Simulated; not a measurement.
Problem. Charge is removed step by step from the 7p down level of Og, starting from [Rn] 5f14 6d10 7s2 7p(up 3, down 3). Code: a radial shooting solver on a logarithmic mesh with Libxc functionals. Model: scalar-relativistic Kohn-Sham, PBE, spin-polarised, spherical densities, point nucleus. At the starting occupation the eigenvalue is -7.089 eV. Estimate the energy to remove one whole electron from this level, the eigenvalue at the end, and how far E(n) bends from a straight line.

Solution. Delta-SCF 10.654 eV; final eigenvalue -14.351 eV; the deviation from the straight line is -0.908 eV at 0.5 electron removed, the largest on the grid computed. Slater's transition state (half an electron removed) gives 10.634 eV. Integrating minus the eigenvalue over the occupation (Janak's theorem) gives 10.663 eV. In this scalar-relativistic scheme the density is built from large components alone, so the theorem holds only approximately. The mean slope of the eigenvalue, de/dn, is 7.26 eV per electron.

Cost: 5 timed runs behind this needed 0.54 to 0.55 s of wall time each (median 0.54 s), on one thread (processor not recorded).
